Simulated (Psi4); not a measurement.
acetaldehyde (C$_{2}$H$_{4}$O), singlet, geometry from GFN2-xTB, with bond 6-4 at 1.5 times its length.

Input for Psi4:
```
memory 2 GB

molecule mol {
0 1
  O     1.206726    0.366445    0.006425
  C     0.012482    0.452287    0.003270
  H    -0.488522    1.441926    0.008759
  C    -0.943930   -0.697041   -0.007958
  H    -0.410360   -1.643669   -0.013036
  H    -1.906869   -0.606862    1.307610
  H    -1.580345   -0.624370   -0.888089
}

set basis cc-pvdz
set reference rhf
set stability_analysis check
set scf_type pk

energy('scf')
print_variables()
```

Problem. What is the computed nuclear repulsion energy (HF/cc-pVDZ (Psi4))?

Solution. 68.5335 Eh

Problem. Estimate the dipole moment that HF/cc-pVDZ returns for this input.

Solution. 2.66 D

Problem. What total energy does HF/cc-pVDZ give?

Solution. -152.847370 Ha
